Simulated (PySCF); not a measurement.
Species: C₃H₆Cl₂GeO.
SMILES with atom numbers: `[CH3:1][C:2](=[O:3])[GeH2:4][CH:5]([Cl:6])[Cl:7]` (hydrogens: H8, H9, H10 on C1; H11, H12 on Ge4; H13 on C5)

Geometry (PBE0-D3(BJ)/def2-SVP, Å), atoms numbered from 1 in this order:
```xyz
13
C3H6Cl2GeO angstrom
C     -1.9779    0.7877   -0.1816
C     -0.9832   -0.0375    0.5788
O     -1.0463   -0.2284    1.7679
Ge     0.6198   -0.8100   -0.3599
C      2.0935    0.3524    0.2643
Cl     3.6590   -0.1859   -0.3798
Cl     1.7245    2.0360   -0.2108
H     -2.4012    0.2027   -1.0139
H     -1.4528    1.6476   -0.6294
H     -2.7762    1.1375    0.4881
H      0.8692   -2.2361    0.1502
H      0.5981   -0.7320   -1.8948
H      2.1718    0.3473    1.3588
```

Level: PBE0/pcSseg-1 and wB97X-D/def2-SVPD in PySCF, non-relativistic, on one gas-phase PBE0-D3(BJ)/def2-SVP geometry that isn't relaxed in the solvent. The solvent is an IEF-PCM continuum (van der Waals radii × 1.2). Only the electrostatic response of the medium enters. Spin–orbit coupling is left out although an atom past zinc is present.

Gas phase at PBE0/pcSseg-1: HOMO -7.15 eV, LUMO -1.49 eV, dipole 2.21 D.

Task: What does the continuum do to the energy, the frontier levels and the dipole at PBE0/pcSseg-1 in benzene and chloroform?

Result: 
| solvent | ε | E(solvent) − E(gas) (kcal/mol) | polarisation term (kcal/mol) | distortion of the solute (kcal/mol) | HOMO (eV) | LUMO (eV) | dipole (D) |
| --- | --- | --- | --- | --- | --- | --- | --- |
| benzene | 2.271 | -2.49 | -2.67 | 0.18 | -7.08 | -1.39 | 2.50 |
| chloroform | 4.711 | -3.94 | -4.39 | 0.45 | -7.06 | -1.35 | 2.67 |

The first energy column is the sum of the next two and covers electrostatics alone. From benzene to chloroform the lowering changes by a factor 1.58, Onsager's factor (ε − 1)/(2ε + 1) by 1.55 and ε itself by 2.1.

Task: Which radius a makes the point-dipole formula ΔE = −[(ε − 1)/(2ε + 1)]·μ²/a³ give the value in chloroform, with the gas-phase dipole?

Result: μ = 0.871 au and |ΔE| = 0.00629 Eh give a = 1.85 Å; the farthest nucleus lies 3.61 Å from the centroid of the nuclei, so such a sphere wouldn't even hold the nuclei. The formula assumes a rigid point dipole at the centre of a sphere.

Task: Give the dipole vector in the frame of the coordinates (D, pointing from negative to positive charge), gas and chloroform.

Result: Gas (-1.60, -0.43, -1.46), solvent (-1.91, -0.53, -1.80). Its length changes by +21 % and its direction by less than 1°.

Task: Which IAO charges (PBE0/pcSseg-1) respond most in benzene (means over atoms taken as equivalent)?

Result: 
```csv
atoms,environment,gas (e),solvent (e),change
O3,carbonyl oxygen,-0.374,-0.393,-0.019
H13,methine hydrogen,+0.191,+0.198,+0.007
C2,carbonyl carbon,+0.192,+0.198,+0.006
Cl6/Cl7,alkyl chlorine,-0.062,-0.067,-0.005
Ge4,germanium bonded to 2 C and 2 H,+0.561,+0.566,+0.005
H8/H9/H10,methyl hydrogen,+0.166,+0.170,+0.004
H11/H12,Ge–H hydrogen,-0.070,-0.067,+0.003
C1,methyl carbon next to a carbonyl,-0.464,-0.465,-0.001
C5,CHCl2 carbon,-0.342,-0.343,-0.001
```

Task: How do the nuclear quadrupole coupling constants eQVzz/h respond in benzene?

Result: 
| nucleus | Q (barn) | gas (MHz) | solvent (MHz) | η gas | η solvent |
| --- | --- | --- | --- | --- | --- |
| 17O at O3 | -0.0256 | 11.97 | 11.85 | 0.58 | 0.55 |
| 73Ge at Ge4 | -0.196 | -28.96 | -30.55 | 0.58 | 0.59 |
| 35Cl at Cl6 | -0.0817 | -79.33 | -78.49 | 0.06 | 0.06 |
| 35Cl at Cl7 | -0.0817 | -77.93 | -77.40 | 0.07 | 0.07 |

Gas phase at wB97X-D/def2-SVPD: HOMO -9.03 eV, LUMO 0.27 eV, dipole 2.28 D.

Task: What does the continuum do to the energy, the frontier levels and the dipole at wB97X-D/def2-SVPD in benzene?

Result: 
```json
{"solvent": "benzene", "ε": "2.271", "E(solvent) − E(gas) (kcal/mol)": "-2.70", "polarisation term (kcal/mol)": "-2.91", "distortion of the solute (kcal/mol)": "0.21", "HOMO (eV)": "-8.97", "LUMO (eV)": "0.36", "dipole (D)": "2.60"}
```

Task: How does the static polarisability (wB97X-D/def2-SVPD, frozen core, with the continuum's full static response) change?

Result: 
```tsv
medium	isotropic (au)	principal values (au)	⟨r²⟩ of the electrons (bohr²)
gas	97.9	84.5, 93.3, 115.9	1696.9
benzene	112.0	97.3, 107.3, 131.4	1697.2
```

The isotropic value in benzene is 1.14 times the gas-phase one; no cavity-field correction is applied. ⟨r²⟩ is taken about the centre of nuclear charge.

Time: 57 s wall; peak memory 0.98 GiB. Hardware: an Arm Neoverse N1 with one thread, on a shared host. This is the whole shielding run at PBE0/pcSseg-1 in chloroform, SCF included.

Note: wB97X-D ran without an empirical dispersion term, which enters the total energy and its gradient alone.
